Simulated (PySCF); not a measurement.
FOS (SMILES O=[S]F), doublet, geometry from GFN2-xTB.

The PySCF input:
```python
from pyscf import gto, scf, dft

mol = gto.Mole()
mol.atom = '''
    O    -1.195029   -0.511793    0.028757
    S    -0.140285    0.464799    0.000719
    F     1.311644   -0.371382   -0.026840
'''
mol.basis = 'cc-pvdz'
mol.charge = 0
mol.spin = 1
mol.verbose = 4
mol.symmetry = True
mol.build()

mf = dft.UKS(mol)
mf.xc = 'm062x'
mf.kernel()
mf.analyze()
```

Problem. Estimate the total energy that M062X/cc-pVDZ run with PySCF returns for this input.

Solution. -573.1145 Eh

Problem. Estimate the HOMO energy that M062X/cc-pVDZ returns for this input.

Solution. -8.38 eV

Problem. Predict the dipole moment from M062X/cc-pVDZ.

Solution. 2.03 D

Problem. Estimate the number of basis functions that M062X/cc-pVDZ returns for this input.

Solution. 46

These values belong to the state on which the SCF converged, which isn't shown to be the lowest.
